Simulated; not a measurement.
A set of 12 reactions (redistribution), with CCSD(T)/CBS values in kJ/mol:

| reaction | ΔE |
| --- | --- |
| `[OH][Zr]([OH])([Cl])[Cl]` + `C#[C][AlH][NH2]` → `C#[C][Zr]([OH])([OH])[Cl]` + `[NH2][AlH][Cl]` | 30.7 |
| `[F][Zr]([F])([F])[SeH]` + `[CH3][Ga]([CH3])[F]` → `[CH3][Ga]([F])[SeH]` + `[CH3][Zr]([F])([F])[F]` | 23.2 |
| `C[Si@H]1C[Si@@H]1[SiH3]` + `N[Si]1(F)CS1` → `N[Si@@H]1C[Si@H]1[SiH3]` + `C[Si]1(F)CS1` | -34.2 |
| `C=[C](C)[AlH2]` + `C[SiH2][N](C)[AlH2]` → `C=[C](C)[AlH][CH3]` + `C[SiH2][NH][AlH2]` | -91.6 |
| `[OH][Zr]([OH])([Cl])[Cl]` + `[Cl][Ga]([Cl])[I]` → `[OH][Zr]([Cl])([Cl])[I]` + `[OH][Ga]([Cl])[Cl]` | 50.9 |
| `[SiH3]B[SiH2]Cl` + `C=C[NH][GaH2]` → `[SiH3][BH][GaH2]` + `C=CN[SiH2]Cl` | -11.6 |
| `C[O][Ga]([OH])[SH]` + `OB(F)Br` → `[OH][Ga]([OH])[SH]` + `COB(F)Br` | -8.9 |
| `[F][Sc]([O][SiH3])[O][SiH3]` + `[SiH3][O][In]([Cl])[O][SiH3]` → `[F][Sc]([Cl])[O][SiH3]` + `[SiH3][O][In]([O][SiH3])[O][SiH3]` | 52.3 |
| `O[SiH](O)S` + `N[SiH2][SiH](N)Cl` → `N[SiH2][SiH](O)S` + `N[SiH](O)Cl` | 0.8 |
| `[CH3][Ge]([SH])([Cl])[Cl]` + `C=CCN[SiH3]` → `[CH3][GeH]([SH])[Cl]` + `C=CCN[SiH2]Cl` | -40.4 |
| `C[CH2][AlH][SH]` + `NB(F)[TeH]` → `C[CH2][AlH][TeH]` + `NB(F)S` | -23.6 |
| `C[SiH2]Cl` + `O[SiH2]N[SiH](O)O` → `C[SiH](Cl)[SiH2]O` + `N[SiH](O)O` | 90.8 |

Isolated molecules relaxed with PBE0-D4/def2-TZVP; ΔE leaves out vibrations. CCSD(T)/CBS is the MP2 limit (def2-TZVPP, def2-QZVPP) plus CCSD(T) − MP2 in def2-TZVPP, frozen cores. This one scheme is used for every species. Functionals use def2-TZVPP. B3LYP here is the variant with VWN-RPA as its local correlation; programs differ in this. Elements past krypton have def2 core potentials. For Br, Ga, Ge, I, In, Sc, Se, Te, Zr outer-core shells are correlated without core-valence functions, which leaves a few kJ/mol of doubt a bond. Scalar relativity is left out up to krypton. Each species was taken in one conformer, which may not be the lowest.

Problem. Give the mean, mean absolute and largest difference (level minus CCSD(T)/CBS, kJ/mol) for: PBE-D4, r2SCAN-D4, B3LYP-D4, B2PLYP, PBE, r2SCAN, PBE0, HF/def2-TZVPP, MP2/def2-TZVPP, SCS-MP2/def2-TZVPP, HF/def2-QZVPP, SCS-MP2/def2-QZVPP, MP2/CBS(def2), CCSD/CBS(def2). (Estimate.)

Solution. The calculation gave: 
```tsv
level	mean	mean absolute	largest
PBE-D4	0.4	4.4	-20.9
r2SCAN-D4	-0.1	1.8	-4.1
B3LYP-D4	1.2	2.7	7.7
B2PLYP	0.3	1.7	-7.5
PBE	-0.3	3.8	-21.6
r2SCAN	-0.2	1.7	-4.3
PBE0	-0.5	2.9	-13.6
HF/def2-TZVPP	-1.1	8.1	-40.4
MP2/def2-TZVPP	0.6	3.0	-9.6
SCS-MP2/def2-TZVPP	0.8	3.3	9.1
HF/def2-QZVPP	-1.2	7.9	-40.8
SCS-MP2/def2-QZVPP	0.3	2.3	7.9
MP2/CBS(def2)	0.2	2.0	5.7
CCSD/CBS(def2)	-0.4	1.9	-7.1
```

The largest T1 diagnostic in the set is 0.017, for `[CH3][Zr]([F])([F])[F]` (customary mark 0.02).

CCSD(T)/CBS is a level of theory with its own doubt, and the functionals carry their triple-zeta basis error, so these figures describe this set and don't rank the functionals.

Wall-clock times of runs on species here (4 to 16 atoms): PBE-D4/def2-TZVPP single point (47 runs), 0.9 to 23 s each on 2 to 4 threads, plus one NVIDIA H100 GPU for 4 of the runs; B3LYP-D4/def2-TZVPP single point (47 runs), 1.5 to 25 s each on 2 to 4 threads, plus one NVIDIA H100 GPU for 4 of the runs; r2SCAN-D4/def2-TZVPP single point (47 runs), 1.8 to 25 s each on 2 to 4 threads, plus one NVIDIA H100 GPU for 4 of the runs; MP2/def2-QZVPP single point (44 runs), 3.7 to 55 s each on 2 to 4 threads, plus one NVIDIA H100 GPU for 11 of the runs; PBE0-D4/def2-TZVP relaxation (47 runs), 7.5 s to 3.3 min each on 2 to 4 threads, plus one NVIDIA H100 GPU for 11 of the runs; PBE0-D4/def2-TZVP vibrational analysis (32 runs), 21 s to 6.4 min each on 2 to 4 threads, plus one NVIDIA H100 GPU for 6 of the runs. They ran on various AMD EPYC, Arm Neoverse and Intel Xeon processors (where recorded). Some hosts and some GPUs were shared, and the program was a development build.
